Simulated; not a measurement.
Task: Ionisation ladder of neptunium, from Np I to Np XXII. Each ion is in the ground configuration listed by NIST, and IE = E(next ion) - E(this ion). Method: Dirac Kohn-Sham, relativistic LDA (MacDonald-Vosko exchange, VWN5 correlation), spin-unpolarised, spherical densities, finite nucleus; open shells fill j = l - 1/2 first; Fermi nuclear charge, rms radius 5.7436 fm; computed with a radial shooting solver on a logarithmic mesh with Libxc functionals.

| species | configuration | IE, Delta-SCF (eV) | -e(HOMO) (eV) | HOMO |
|---|---|---|---|---|
| Np I | [Rn] 5f4 6d1 7s2 | ? | 2.650 | 6d3/2 |
| Np II | [Rn] 5f4 6d1 7s1 | 10.326 | 8.392 | 6d3/2 |
| Np III | [Rn] 5f5 | 21.013 | 14.748 | 5f5/2 |
| Np IV | [Rn] 5f4 | 34.735 | 27.599 | 5f5/2 |
| Np V | [Rn] 5f3 | 49.930 | 42.113 | 5f5/2 |
| Np VI | [Rn] 5f2 | 66.345 | 57.949 | 5f5/2 |
| Np VII | [Rn] 5f1 | 91.411 | 74.918 | 5f5/2 |
| Np VIII | [Hg] 5f1 6p5 | ? | 89.835 | 5f5/2 |
| Np IX | [Hg] 5f1 6p4 | ? | 105.23 | 5f5/2 |
| Np X | [Hg] 5f1 6p3 | 133.22 | 121.08 | 5f5/2 |
| Np XI | [Hg] 5f1 6p2 | 147.46 | 137.35 | 5f5/2 |
| Np XII | [Hg] 6p2 | 181.11 | 172.93 | 6p1/2 |
| Np XIII | [Hg] 6p1 | 197.65 | 189.35 | 6p1/2 |
| Np XIV | [Hg] | ? | 229.42 | 6s1/2 |
| Np XV | [Xe] 4f14 5d10 6s1 | 256.17 | 247.24 | 6s1/2 |
| Np XVI | [Xe] 4f14 5d10 | 356.33 | 342.99 | 5d5/2 |
| Np XVII | [Xe] 4f14 5d9 | 383.33 | 369.75 | 5d5/2 |
| Np XVIII | [Xe] 4f14 5d8 | 410.77 | 396.97 | 5d5/2 |
| Np XIX | [Xe] 4f14 5d7 | 438.65 | 424.64 | 5d5/2 |
| Np XX | [Xe] 4f14 5d6 | 466.95 | 452.73 | 5d5/2 |
| Np XXI | [Xe] 4f14 5d5 | 495.66 | 481.24 | 5d5/2 |
| Np XXII | [Xe] 4f14 5d4 | 536.65 | 521.72 | 5d3/2 |

Estimate the withheld Delta-SCF values.

Result: Np I: 6.933 eV (NIST 6.266); Np VIII: 105.03 eV (NIST 107); Np IX: 118.98 eV (NIST 121); Np XIV: 238.32 eV (NIST 233).

Beside tabulated values, note that spin-unpolarised runs miss the spin-polarisation part of the exchange energy of open shells.

Timing: 23 timed runs behind this took 0.14 to 0.2 s of wall time each (median 0.16 s), on one thread (processor not recorded).
